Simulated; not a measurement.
## Nudged elastic band run: C₃H₁₀AlF

input.yaml

```yaml
crystal:
  periodic: [false, false, false]
  atoms:
    - { symbol: Al, position_ang: [0.91788, 0.013821, -0.372937] }
    - { symbol: F, position_ang: [1.852149, -1.233859, 0.230277] }
    - { symbol: C, position_ang: [0.107876, -0.29875, -2.108589] }
    - { symbol: C, position_ang: [0.93851, 1.672909, 0.632061] }
    - { symbol: H, position_ang: [-0.30355, -1.458783, 1.288696] }
    - { symbol: C, position_ang: [-1.302346, -1.015343, 1.306931] }
    - { symbol: H, position_ang: [0.874392, -0.28054, -2.893767] }
    - { symbol: H, position_ang: [-0.645101, 0.451704, -2.371823] }
    - { symbol: H, position_ang: [-0.363859, -1.286722, -2.155445] }
    - { symbol: H, position_ang: [1.116192, 1.498336, 1.697799] }
    - { symbol: H, position_ang: [1.743169, 2.328442, 0.276791] }
    - { symbol: H, position_ang: [0.004123, 2.234492, 0.527901] }
    - { symbol: H, position_ang: [-1.519499, -0.457332, 0.391246] }
    - { symbol: H, position_ang: [-1.387963, -0.3463, 2.16335] }
    - { symbol: H, position_ang: [-2.032074, -1.821877, 1.387409] }
magnetization:
  spin_polarized: true
basis:
  gaussian: { orbitals: def2-SVP }
hamiltonian:
  xc: { name: BHLYP }
  dispersion: d4
neb:
  order_check: false
  images: 5
  f_tol: 0.05
  max_iterations: 60
  final_atoms:
    - { symbol: Al, position_ang: [0.0215288, 0.10461682, -0.09016102] }
    - { symbol: F, position_ang: [1.376799, -1.36962712, 0.61315368] }
    - { symbol: C, position_ang: [0.03233451, -0.31099996, -2.00494136] }
    - { symbol: C, position_ang: [0.90295735, 1.72354475, 0.57415584] }
    - { symbol: H, position_ang: [0.85426284, -1.87482493, 1.18414814] }
    - { symbol: C, position_ang: [-1.38291782, -0.71919192, 1.03652643] }
    - { symbol: H, position_ang: [1.0210679, -0.169606, -2.45719594] }
    - { symbol: H, position_ang: [-0.65357929, 0.3528397, -2.54734484] }
    - { symbol: H, position_ang: [-0.28728562, -1.33672236, -2.22222969] }
    - { symbol: H, position_ang: [1.0630139, 1.70730674, 1.65835208] }
    - { symbol: H, position_ang: [1.87497257, 1.89772219, 0.09857942] }
    - { symbol: H, position_ang: [0.29038441, 2.60944013, 0.36200708] }
    - { symbol: H, position_ang: [-2.32529344, -0.17147595, 0.9063622] }
    - { symbol: H, position_ang: [-1.17257727, -0.68244073, 2.11399909] }
    - { symbol: H, position_ang: [-1.61576884, -1.76038335, 0.7744889] }
  initial_path:
    images:
      - { positions_ang: [[0.91788, 0.013821, -0.372937], [1.852149, -1.233859, 0.230277], [0.107876, -0.29875, -2.108589], [0.93851, 1.672909, 0.632061], [-0.30355, -1.458783, 1.288696], [-1.302346, -1.015343, 1.306931], [0.874392, -0.28054, -2.893767], [-0.645101, 0.451704, -2.371823], [-0.363859, -1.286722, -2.155445], [1.116192, 1.498336, 1.697799], [1.743169, 2.328442, 0.276791], [0.004123, 2.234492, 0.527901], [-1.519499, -0.457332, 0.391246], [-1.387963, -0.3463, 2.16335], [-2.032074, -1.821877, 1.387409]] }
      - { positions_ang: [[0.73208822, 0.04496948, -0.32467236], [1.68630015, -1.33399401, 0.36988788], [0.10101753, -0.31432663, -2.11790298], [0.90152245, 1.71457743, 0.6519831], [-0.13983137, -1.40365179, 1.15046652], [-1.24737488, -0.99386016, 1.25332054], [0.86075183, -0.54389591, -2.75501411], [-0.37697854, 0.47397001, -2.51545213], [-0.53883586, -1.12671772, -2.21063906], [1.21141115, 1.53626194, 1.66649999], [1.63813862, 2.37624724, 0.20907975], [-0.01669748, 2.27746027, 0.68350082], [-1.63224487, -0.40610627, 0.46986668], [-1.29988956, -0.43639714, 2.17051221], [-1.87947838, -1.86433874, 1.29846315]] }
      - { positions_ang: [[0.54629643, 0.07611796, -0.27640772], [1.5204513, -1.43412902, 0.50949876], [0.09415905, -0.32990327, -2.12721695], [0.8645349, 1.75624586, 0.6719052], [0.02388726, -1.34852057, 1.01223704], [-1.19240377, -0.97237733, 1.19971008], [0.84711165, -0.80725182, -2.61626121], [-0.10885609, 0.49623601, -2.65908125], [-0.71381272, -0.96671345, -2.26583313], [1.3066303, 1.57418789, 1.63520098], [1.53310824, 2.42405249, 0.1413685], [-0.03751796, 2.32042854, 0.83910064], [-1.74499073, -0.35488053, 0.54848735], [-1.21181613, -0.52649428, 2.17767441], [-1.72688276, -1.90680048, 1.2095173]] }
      - { positions_ang: [[0.36050465, 0.10726643, -0.22814309], [1.35460245, -1.53426403, 0.64910965], [0.08730058, -0.3454799, -2.13653093], [0.82754735, 1.79791429, 0.6918273], [0.18760589, -1.29338936, 0.87400756], [-1.13743265, -0.95089449, 1.14609962], [0.83347148, -1.07060773, -2.47750832], [0.15926637, 0.51850202, -2.80271038], [-0.88878958, -0.80670917, -2.32102719], [1.40184945, 1.61211383, 1.60390197], [1.42807787, 2.47185773, 0.07365726], [-0.05833844, 2.36339681, 0.99470045], [-1.8577366, -0.3036548, 0.62710803], [-1.12374269, -0.61659142, 2.18483662], [-1.57428714, -1.94926222, 1.12057146]] }
      - { positions_ang: [[0.2475127, 0.10638323, -0.18214906], [1.3620013, -1.47938506, 0.63712432], [0.06897856, -0.33398659, -2.09266774], [0.85268402, 1.77312444, 0.65260348], [0.40982487, -1.48720122, 0.97738775], [-1.21926104, -0.8736603, 1.10957522], [0.89600362, -0.77027382, -2.47073752], [-0.11168218, 0.46328125, -2.71758853], [-0.68828826, -0.98338023, -2.28809469], [1.28890427, 1.6438448, 1.622052], [1.57704277, 2.28047922, 0.08196464], [0.05790251, 2.44541125, 0.78380266], [-2.01358888, -0.25959519, 0.72019275], [-1.14002088, -0.63854119, 2.16122411], [-1.58811437, -1.8863026, 1.0052106]] }
      - { positions_ang: [[0.13452075, 0.10550003, -0.13615504], [1.36940015, -1.42450609, 0.625139], [0.05065653, -0.32249328, -2.04880455], [0.87782069, 1.7483346, 0.61337966], [0.63204386, -1.68101308, 1.08076795], [-1.30108943, -0.79642611, 1.07305082], [0.95853576, -0.46993991, -2.46396673], [-0.38263074, 0.40806047, -2.63246669], [-0.48778694, -1.16005129, -2.25516219], [1.17595908, 1.67557577, 1.64020204], [1.72600767, 2.0891007, 0.09027203], [0.17414346, 2.52742569, 0.57290487], [-2.16944116, -0.21553557, 0.81327748], [-1.15629908, -0.66049096, 2.1376116], [-1.60194161, -1.82334297, 0.88984975]] }
      - { positions_ang: [[0.0215288, 0.10461682, -0.09016102], [1.376799, -1.36962712, 0.61315368], [0.03233451, -0.31099996, -2.00494136], [0.90295735, 1.72354475, 0.57415584], [0.85426284, -1.87482493, 1.18414814], [-1.38291782, -0.71919192, 1.03652643], [1.0210679, -0.169606, -2.45719594], [-0.65357929, 0.3528397, -2.54734484], [-0.28728562, -1.33672236, -2.22222969], [1.0630139, 1.70730674, 1.65835208], [1.87497257, 1.89772219, 0.09857942], [0.29038441, 2.60944013, 0.36200708], [-2.32529344, -0.17147595, 0.9063622], [-1.17257727, -0.68244073, 2.11399909], [-1.61576884, -1.76038335, 0.7744889]] }
```

Run as:

```bash
$ dft run input.yaml --threads 4 --pin off --max-ram 5120MiB --backend cpu --events-out ev --progress --plain --runs-dir out
```

Output, in part (warnings, iteration lines, the closing report on the highest movable image, with atoms numbered from 0):

```
NEB end point (image 0): max|allowed force component| = 2.373e-2 eV/Å (the criterion of neb.relax_end_points is 1.000e-2)
NEB end point (image 6): max|allowed force component| = 9.644e-3 eV/Å (the criterion of neb.relax_end_points is 1.000e-2)
NEB iter   1: max|band force component| = 3.569e0 eV/Å  barrier→ = 2.6942 eV  barrier← = 0.8027 eV  Δτ_max = 0.1993 Å  (189 SCF iters)
NEB iter   2: max|band force component| = 1.708e0 eV/Å  barrier→ = 2.0880 eV  barrier← = 0.1965 eV  Δτ_max = 0.2000 Å  (150 SCF iters)
NEB iter   3: max|band force component| = 4.778e0 eV/Å  barrier→ = 2.0320 eV  barrier← = 0.1405 eV  Δτ_max = 0.1001 Å  (150 SCF iters)
NEB iter   4: max|band force component| = 9.125e-1 eV/Å  barrier→ = 2.0115 eV  barrier← = 0.1200 eV  Δτ_max = 0.1976 Å  (150 SCF iters)
NEB iter   5: max|band force component| = 6.940e-1 eV/Å  barrier→ = 1.9718 eV  barrier← = 0.0803 eV  Δτ_max = 0.1458 Å  (148 SCF iters)
NEB iter   6: max|band force component| = 4.575e-1 eV/Å  barrier→ = 1.9390 eV  barrier← = 0.0475 eV  CI = image 4  Δτ_max = 0.1998 Å  (150 SCF iters)
NEB iter   7: max|band force component| = 3.307e-1 eV/Å  barrier→ = 2.0037 eV  barrier← = 0.1122 eV  CI = image 4  Δτ_max = 0.1013 Å  (149 SCF iters)
NEB iter   8: max|band force component| = 4.739e-1 eV/Å  barrier→ = 2.0359 eV  barrier← = 0.1444 eV  CI = image 4  Δτ_max = 0.0504 Å  (151 SCF iters)
NEB iter   9: max|band force component| = 2.954e-1 eV/Å  barrier→ = 2.0537 eV  barrier← = 0.1622 eV  CI = image 4  Δτ_max = 0.0887 Å  (140 SCF iters)
NEB iter  10: max|band force component| = 1.791e-1 eV/Å  barrier→ = 2.0552 eV  barrier← = 0.1637 eV  CI = image 4  Δτ_max = 0.0624 Å  (147 SCF iters)
NEB iter  11: max|band force component| = 2.586e-1 eV/Å  barrier→ = 2.0508 eV  barrier← = 0.1593 eV  CI = image 4  Δτ_max = 0.0313 Å  (147 SCF iters)
NEB iter  12: max|band force component| = 1.820e-1 eV/Å  barrier→ = 2.0486 eV  barrier← = 0.1571 eV  CI = image 4  Δτ_max = 0.0626 Å  (153 SCF iters)
NEB iter  13: max|band force component| = 1.021e-1 eV/Å  barrier→ = 2.0456 eV  barrier← = 0.1541 eV  CI = image 4  Δτ_max = 0.1249 Å  (146 SCF iters)
NEB iter  14: max|band force component| = 1.662e-1 eV/Å  barrier→ = 2.0408 eV  barrier← = 0.1493 eV  CI = image 4  Δτ_max = 0.0625 Å  (148 SCF iters)
NEB iter  15: max|band force component| = 9.467e-2 eV/Å  barrier→ = 2.0388 eV  barrier← = 0.1473 eV  CI = image 4  Δτ_max = 0.0626 Å  (147 SCF iters)
NEB iter  16: max|band force component| = 7.843e-2 eV/Å  barrier→ = 2.0370 eV  barrier← = 0.1455 eV  CI = image 4  Δτ_max = 0.0625 Å  (147 SCF iters)
NEB iter  17: max|band force component| = 4.011e-2 eV/Å  barrier→ = 2.0355 eV  barrier← = 0.1440 eV  CI = image 4  Δτ_max = 0.0489 Å  (148 SCF iters)
NEB iter  18: max|band force component| = 2.317e-1 eV/Å  barrier→ = 2.0346 eV  barrier← = 0.1431 eV  CI = image 4  Δτ_max = 0.0974 Å  (29 SCF iters)
NEB iter  19: max|band force component| = 3.560e-2 eV/Å  barrier→ = 2.0341 eV  barrier← = 0.1426 eV  CI = image 4  Δτ_max = 0.0341 Å  (150 SCF iters)
NEB iter  20: max|band force component| = 1.399e-1 eV/Å  barrier→ = 2.0337 eV  barrier← = 0.1422 eV  CI = image 4  Δτ_max = 0.0697 Å  (31 SCF iters)
NEB iter  21: max|band force component| = 3.405e-2 eV/Å  barrier→ = 2.0334 eV  barrier← = 0.1419 eV  CI = image 4  Δτ_max = 0.0260 Å  (144 SCF iters)
NEB iter  22: max|band force component| = 9.412e-2 eV/Å  barrier→ = 2.0333 eV  barrier← = 0.1418 eV  CI = image 4  Δτ_max = 0.0640 Å  (24 SCF iters)
NEB iter  23: max|band force component| = 8.030e-2 eV/Å  barrier→ = 2.0332 eV  barrier← = 0.1417 eV  CI = image 4  Δτ_max = 0.0190 Å  (135 SCF iters)
NEB iter  24: max|band force component| = 2.639e-2 eV/Å  barrier→ = 2.0331 eV  barrier← = 0.1416 eV  CI = image 4  Δτ_max = 0.0000 Å  (260 SCF iters)
Total energy: -12579.22282927 eV, -462.2779124722 hartree
Atom 0 at     0.258442     0.043134    -0.124560 Å, force     0.004928    -0.001481     0.000848 eV/Å
Atom 1 at     1.195957    -1.498911     0.593857 Å, force    -0.002454    -0.002004     0.001404 eV/Å
Atom 2 at     0.003863    -0.225741    -2.036777 Å, force    -0.002074    -0.000002     0.000294 eV/Å
Atom 3 at     1.007156     1.658481     0.664866 Å, force    -0.001368     0.000073     0.000985 eV/Å
Atom 4 at     0.209110    -1.492730     0.954956 Å, force     0.005827     0.000602    -0.002537 eV/Å
Atom 5 at    -1.219431    -0.849826     1.050456 Å, force    -0.000733    -0.000072    -0.003324 eV/Å
Atom 6 at     0.909360     0.005230    -2.609165 Å, force    -0.000087     0.000074     0.001902 eV/Å
Atom 7 at    -0.787055     0.427813    -2.425033 Å, force    -0.000451     0.000255    -0.001363 eV/Å
Atom 8 at    -0.283273    -1.255249    -2.276503 Å, force    -0.000495     0.000094    -0.000317 eV/Å
Atom 9 at     1.224734     1.536246     1.731384 Å, force    -0.000256     0.000321     0.000227 eV/Å
Atom 10 at     1.936236     1.966042     0.171895 Å, force    -0.000967    -0.001573    -0.000346 eV/Å
Atom 11 at     0.310231     2.500698     0.573162 Å, force     0.000199     0.001611     0.000373 eV/Å
Atom 12 at    -2.036249    -0.961984     0.329301 Å, force    -0.001216    -0.000549     0.000925 eV/Å
Atom 13 at    -1.484360    -0.068097     1.769669 Å, force    -0.001432     0.000557    -0.000026 eV/Å
Atom 14 at    -1.244824    -1.784910     1.632392 Å, force     0.000577     0.002092     0.000953 eV/Å
Dipole moment:    -0.219030    -0.070683     0.127481 e Å
```

The run converged. The band force fell under the threshold earlier too, but the program's further tests of the path sent the band on. Neighbouring images differ by up to 1.4 eV, so the band resolves the path poorly. A vibrational analysis at the climbing image gives one clearly imaginary mode, 719i cm⁻¹: a first-order saddle point. The orbitals stay closed-shell, which can raise the energy where a bond breaks towards radicals; this wasn't checked here.

Final band (atoms are numbered from 1 in the order of the input):

```
image  path coordinate (Å)  energy (kcal/mol)  H5–C6 (Å)  Al1–C6 (Å)  F2–H5 (Å)
    0                 0.00                0.0       1.09        2.97       2.41
    1                 0.66                0.1       1.09        2.98       2.41
    2                 1.31                1.6       1.09        2.80       2.11
    3                 1.97               14.5       1.13        2.39       1.65
    4                 2.62               46.9       1.57        2.09       1.05
    5                 3.65               43.9       2.32        1.99       0.93
    6                 4.67               43.6       2.52        1.98       0.92
```

The run took 9.1 min on 4 threads of Arm Neoverse N1, on a shared host, peak memory 0.43 GiB.
